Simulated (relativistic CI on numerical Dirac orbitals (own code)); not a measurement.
## Calculated levels, At LVIII

Calculated at this level of theory: Dirac-Coulomb-Breit CI, KLI orbitals optimised for each configuration, a model potential for QED, unscaled Slater integrals (own radial code, finite nucleus).

Configuration list (outside the closed core [Ne]): 3s²3p⁶3d¹⁰, 3s²3p⁶3d⁹4s, 3s²3p⁶3d⁹4p, 3s²3p⁶3d⁹4d, 3s²3p⁵3d¹⁰4s, 3s²3p⁶3d⁹4f, 3s²3p⁵3d¹⁰4p, 3s²3p⁶3d⁸4s², 3s²3p⁵3d¹⁰4d, 3s²3p⁶3d⁸4s4p, 3s3p⁶3d¹⁰4s, 3s²3p⁶3d⁹5s, 3s²3p⁵3d¹⁰4f, 3s²3p⁶3d⁸4p², 3s²3p⁶3d⁸4s4d, 3s²3p⁶3d⁹5p. Levels of other configurations are missing.

| No. | Configuration | Term | J | E (10³ cm⁻¹) | % | Next component (%) | Landé g | jj configuration (%) |
| --- | --- | --- | --- | --- | --- | --- | --- | --- |
| 1 | 3s²3p⁶3d¹⁰ | ¹S | 0 | 0.0 | 100 |  |  | closed (100) |
| 2 | 3s²3p⁶3d⁹4s | ³D | 3 | 18015.5 | 100 |  | 1.320 | 3d5/2^5 4s (100) |
| 3 | 3s²3p⁶3d⁹4s | ¹D | 2 | 18034.5 | 59 | 41 ³D | 1.053 | 3d5/2^5 4s (100) |
| 4 | 3s²3p⁶3d⁹4p | ³P° | 2 | 19021.8 | 50 | 34 ³D° | 1.284 | 3d5/2^5 4p1/2 (100) |
| 5 | 3s²3p⁶3d⁹4p | ³F° | 3 | 19031.7 | 45 | 33 ¹F° | 1.095 | 3d5/2^5 4p1/2 (100) |
| 6 | 3s²3p⁶3d⁹4s | ³D | 1 | 19063.2 | 100 |  | 0.481 | 3d3/2^3 3d5/2^6 4s (100) |
| 7 | 3s²3p⁶3d⁹4s | ³D | 2 | 19074.7 | 59 | 41 ¹D | 1.083 | 3d3/2^3 3d5/2^6 4s (100) |
| 8 | 3s²3p⁶3d⁹4p | ³F° | 2 | 20067.6 | 76 | 18 ¹D° | 0.748 | 3d3/2^3 3d5/2^6 4p1/2 (100) |
| 9 | 3s²3p⁶3d⁹4p | ³D° | 1 | 20103.3 | 50 | 31 ¹P° | 0.828 | 3d3/2^3 3d5/2^6 4p1/2 (100) |
| 10 | 3s²3p⁶3d⁹4p | ³F° | 4 | 20750.1 | 100 |  | 1.238 | 3d5/2^5 4p3/2 (100) |
| 11 | 3s²3p⁶3d⁹4p | ¹D° | 2 | 20768.5 | 49 | 40 ³P° | 1.191 | 3d5/2^5 4p3/2 (100) |
| 12 | 3s²3p⁶3d⁹4p | ¹P° | 1 | 20780.1 | 61 | 31 ³P° | 1.100 | 3d5/2^5 4p3/2 (99) |
| 13 | 3s²3p⁶3d⁹4p | ³D° | 3 | 20801.3 | 72 | 26 ¹F° | 1.228 | 3d5/2^5 4p3/2 (100) |
| 14 | 3s²3p⁶3d⁹4p | ³P° | 0 | 21767.5 | 100 |  |  | 3d3/2^3 3d5/2^6 4p3/2 (100) |
| 15 | 3s²3p⁶3d⁹4p | ³P° | 1 | 21808.9 | 49 | 43 ³D° | 1.020 | 3d3/2^3 3d5/2^6 4p3/2 (100) |
| 16 | 3s²3p⁶3d⁹4p | ³F° | 3 | 21812.0 | 53 | 40 ¹F° | 1.055 | 3d3/2^3 3d5/2^6 4p3/2 (100) |
| 17 | 3s²3p⁶3d⁹4p | ³D° | 2 | 21837.9 | 54 | 21 ¹D° | 1.054 | 3d3/2^3 3d5/2^6 4p3/2 (100) |
| 18 | 3s²3p⁶3d⁹4d | ³P | 1 | 22189.1 | 47 | 40 ³S | 1.565 | 3d5/2^5 4d3/2 (98) |
| 19 | 3s²3p⁶3d⁹4d | ³G | 4 | 22236.3 | 51 | 41 ¹G | 1.034 | 3d5/2^5 4d3/2 (100) |
| 20 | 3s²3p⁶3d⁹4d | ³D | 2 | 22251.4 | 50 | 29 ³P | 1.178 | 3d5/2^5 4d3/2 (99) |
| 21 | 3s²3p⁶3d⁹4d | ³F | 3 | 22275.4 | 49 | 22 ¹F | 1.076 | 3d5/2^5 4d3/2 (100) |
| 22 | 3s²3p⁶3d⁹4d | ¹P | 1 | 22571.2 | 57 | 24 ³S | 1.141 | 3d5/2^5 4d5/2 (99) |
| 23 | 3s²3p⁶3d⁹4d | ³G | 5 | 22587.5 | 100 |  | 1.189 | 3d5/2^5 4d5/2 (100) |
| 24 | 3s²3p⁶3d⁹4d | ³D | 3 | 22628.4 | 61 | 36 ¹F | 1.184 | 3d5/2^5 4d5/2 (100) |
| 25 | 3s²3p⁶3d⁹4d | ¹D | 2 | 22640.9 | 48 | 43 ³P | 1.174 | 3d5/2^5 4d5/2 (99) |
| 26 | 3s²3p⁶3d⁹4d | ³F | 4 | 22647.0 | 81 | 19 ¹G | 1.191 | 3d5/2^5 4d5/2 (100) |
| 27 | 3s²3p⁵3d¹⁰4s | ³P° | 2 | 22838.0 | 99 |  | 1.486 | 3p3/2^3 4s (99) |
| 28 | 3s²3p⁶3d⁹4d | ³P | 0 | 22843.9 | 81 | 19 ¹S |  | 3d5/2^5 4d5/2 (82) |
| 29 | 3s²3p⁵3d¹⁰4s | ¹P° | 1 | 22871.1 | 66 | 34 ³P° | 1.151 | 3p3/2^3 4s (100) |
| 30 | 3s²3p⁶3d⁹4d | ³D | 1 | 23274.5 | 53 | 38 ¹P | 0.812 | 3d3/2^3 3d5/2^6 4d3/2 (99) |
| 31 | 3s²3p⁶3d⁹4d | ³G | 3 | 23277.3 | 83 | 16 ¹F | 0.785 | 3d3/2^3 3d5/2^6 4d3/2 (100) |
| 32 | 3s²3p⁶3d⁹4d | ³F | 2 | 23335.2 | 66 | 29 ¹D | 0.788 | 3d3/2^3 3d5/2^6 4d3/2 (100) |
| 33 | 3s²3p⁶3d⁹4d | ³P | 1 | 23618.8 | 52 | 26 ³S | 1.436 | 3d3/2^3 3d5/2^6 4d5/2 (98) |
| 34 | 3s²3p⁶3d⁹4d | ³G | 4 | 23651.0 | 49 | 40 ¹G | 1.041 | 3d3/2^3 3d5/2^6 4d5/2 (100) |
| 35 | 3s²3p⁶3d⁹4d | ³D | 2 | 23668.9 | 48 | 24 ³P | 1.150 | 3d3/2^3 3d5/2^6 4d5/2 (99) |
| 36 | 3s²3p⁶3d⁹4d | ¹S | 0 | 23684.8 | 79 | 19 ³P |  | 3d3/2^3 3d5/2^6 4d3/2 (81) |
| 37 | 3s²3p⁶3d⁹4d | ³F | 3 | 23688.5 | 51 | 26 ¹F | 1.076 | 3d3/2^3 3d5/2^6 4d5/2 (100) |
| 38 | 3s²3p⁵3d¹⁰4p | ³P | 1 | 23853.1 | 48 | 30 ³S | 1.504 | 3p3/2^3 4p1/2 (98) |
| 39 | 3s²3p⁵3d¹⁰4p | ³D | 2 | 23858.6 | 49 | 33 ¹D | 1.149 | 3p3/2^3 4p1/2 (99) |
| 40 | 3s²3p⁶3d⁹4f | ³P° | 0 | 24069.3 | 100 |  |  | 3d5/2^5 4f5/2 (100) |
| 41 | 3s²3p⁶3d⁹4f | ³P° | 1 | 24102.8 | 71 | 29 ³D° | 1.199 | 3d5/2^5 4f5/2 (94) |
| 42 | 3s²3p⁶3d⁹4f | ³H° | 5 | 24139.2 | 52 | 44 ¹H° | 1.014 | 3d5/2^5 4f5/2 (100) |
| 43 | 3s²3p⁶3d⁹4f | ³D° | 2 | 24154.0 | 56 | 23 ³F° | 1.102 | 3d5/2^5 4f5/2 (95) |
| 44 | 3s²3p⁶3d⁹4f | ³F° | 3 | 24184.5 | 55 | 21 ³D° | 1.065 | 3d5/2^5 4f5/2 (96) |
| 45 | 3s²3p⁶3d⁹4f | ³G° | 4 | 24193.5 | 51 | 25 ¹G° | 1.023 | 3d5/2^5 4f5/2 (100) |
| 46 | 3s²3p⁶3d⁹4f | ³H° | 6 | 24229.0 | 100 |  | 1.157 | 3d5/2^5 4f7/2 (100) |
| 47 | 3s²3p⁶3d⁹4f | ¹D° | 2 | 24243.9 | 56 | 26 ³P° | 1.068 | 3d5/2^5 4f7/2 (95) |
| 48 | 3s²3p⁶3d⁹4f | ³F° | 4 | 24288.9 | 64 | 34 ¹G° | 1.146 | 3d5/2^5 4f7/2 (100) |
| 49 | 3s²3p⁶3d⁹4f | ³G° | 5 | 24304.1 | 83 | 15 ¹H° | 1.157 | 3d5/2^5 4f7/2 (100) |
| 50 | 3s²3p⁶3d⁹4f | ¹F° | 3 | 24310.5 | 49 | 41 ³D° | 1.106 | 3d5/2^5 4f7/2 (96) |
| 51 | 3s²3p⁶3d⁹4f | ³D° | 1 | 24480.1 | 47 | 33 ¹P° | 0.864 | 3d5/2^5 4f7/2 (87) |
| 52 | 3s²3p⁶3d⁹4f | ³H° | 4 | 25183.4 | 85 | 13 ¹G° | 0.823 | 3d3/2^3 3d5/2^6 4f5/2 (99) |
| 53 | 3s²3p⁶3d⁹4f | ³F° | 2 | 25206.5 | 44 | 40 ¹D° | 0.920 | 3d3/2^3 3d5/2^6 4f5/2 (94) |
| 54 | 3s²3p⁶3d⁹4f | ³G° | 3 | 25259.0 | 71 | 24 ¹F° | 0.821 | 3d3/2^3 3d5/2^6 4f5/2 (99) |
| 55 | 3s²3p⁶3d⁹4f | ³D° | 2 | 25275.3 | 42 | 41 ³P° | 1.219 | 3d3/2^3 3d5/2^6 4f7/2 (94) |
| 56 | 3s²3p⁶3d⁹4f | ³H° | 5 | 25302.9 | 46 | 41 ¹H° | 1.032 | 3d3/2^3 3d5/2^6 4f7/2 (100) |
| 57 | 3s²3p⁶3d⁹4f | ³F° | 3 | 25336.0 | 41 | 37 ³D° | 1.140 | 3d3/2^3 3d5/2^6 4f7/2 (99) |
| 58 | 3s²3p⁶3d⁹4f | ³G° | 4 | 25349.3 | 46 | 29 ¹G° | 1.069 | 3d3/2^3 3d5/2^6 4f7/2 (99) |
| 59 | 3s²3p⁶3d⁹4f | ¹P° | 1 | 25451.8 | 67 | 24 ³D° | 0.931 | 3d3/2^3 3d5/2^6 4f5/2 (93) |
| 60 | 3s²3p⁵3d¹⁰4p | ³D | 3 | 25570.4 | 100 |  | 1.322 | 3p3/2^3 4p3/2 (100) |
| 61 | 3s²3p⁵3d¹⁰4p | ¹P | 1 | 25570.8 | 56 | 36 ³S | 1.310 | 3p3/2^3 4p3/2 (100) |
| 62 | 3s²3p⁵3d¹⁰4p | ³P | 2 | 25621.0 | 67 | 33 ¹D | 1.323 | 3p3/2^3 4p3/2 (100) |
| 63 | 3s²3p⁵3d¹⁰4p | ¹S | 0 | 25825.6 | 61 | 37 ³P |  | 3p3/2^3 4p3/2 (98) |
| 64 | 3s²3p⁵3d¹⁰4d | ³P° | 0 | 27016.6 | 99 | 1 3s²3p⁵3d¹⁰4s ³P° |  | 3p3/2^3 4d3/2 (99) |
| 65 | 3s²3p⁵3d¹⁰4d | ³P° | 1 | 27058.2 | 61 | 35 ³D° | 1.116 | 3p3/2^3 4d3/2 (99) |
| 66 | 3s²3p⁵3d¹⁰4d | ³F° | 3 | 27063.3 | 53 | 41 ¹F° | 1.052 | 3p3/2^3 4d3/2 (100) |
| 67 | 3s²3p⁵3d¹⁰4d | ³D° | 2 | 27095.7 | 54 | 18 ³F° | 1.065 | 3p3/2^3 4d3/2 (100) |
| 68 | 3s²3p⁵3d¹⁰4d | ³F° | 4 | 27417.3 | 100 |  | 1.240 | 3p3/2^3 4d5/2 (100) |
| 69 | 3s²3p⁵3d¹⁰4d | ¹D° | 2 | 27439.7 | 48 | 41 ³P° | 1.195 | 3p3/2^3 4d5/2 (100) |
| 70 | 3s²3p⁵3d¹⁰4d | ¹P° | 1 | 27440.5 | 63 | 22 ³P° | 1.044 | 3p3/2^3 4d5/2 (98) |

Energies count from the lowest computed level; ° marks odd parity. Filled j subshells are mostly left out of the jj labels.

The mean weight of the leading LS term, summed over parents, in these 70 levels is 65 %, and that of the leading jj configuration (from the same eigenvectors) 98 %, so jj coupling describes them better and the LS labels are nominal.

At this charge energies of transitions that change n are usually good to better than 1 %, and those within a shell (Δn = 0) to a few per cent.

LS names give the leading component of a level, which can be under half, so a name can repeat, a term be missing and a line seem to break the LS rules.

Timing: the calculation behind this took 1 s of wall time on one thread (processor not recorded).
